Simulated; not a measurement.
The gradient vanishes at this geometry of CH4F2Si (drawn as C[SiH](F)F).

```xyz
8

C     -0.9888     0.0179     0.1283
Si     0.8553     0.0219    -0.0705
F      1.4337    -1.4483     0.1692
F      1.2426     0.4266    -1.5671
H     -1.3465    -0.9778     0.3979
H     -1.3001     0.7120     0.9119
H     -1.4785     0.3164    -0.8008
H      1.5824     0.9311     0.8313
```
Charge 0, spin multiplicity 1.

Problem. Is this stationary point a minimum or a saddle point for B3LYP (VWN5)/def2-TZVP, restricted? Give the evidence from the Hessian.

Solution. First-order saddle, 139i cm⁻¹. Vibrational wavenumbers (cm⁻¹): 139i, 240, 291, 344, 680, 740, 788, 846, 852, 929, 959, 1304 (the lowest ones). The lowest imaginary mode moves mainly H7, H5, H6. Stepping along it and relaxing lowers the energy by 0.049 eV: the bonds are kept (that point against this one: another conformation, F–Si–C–H torsions 59/62/179° against 1/119/121°), and the point group is then Cs (minimum).
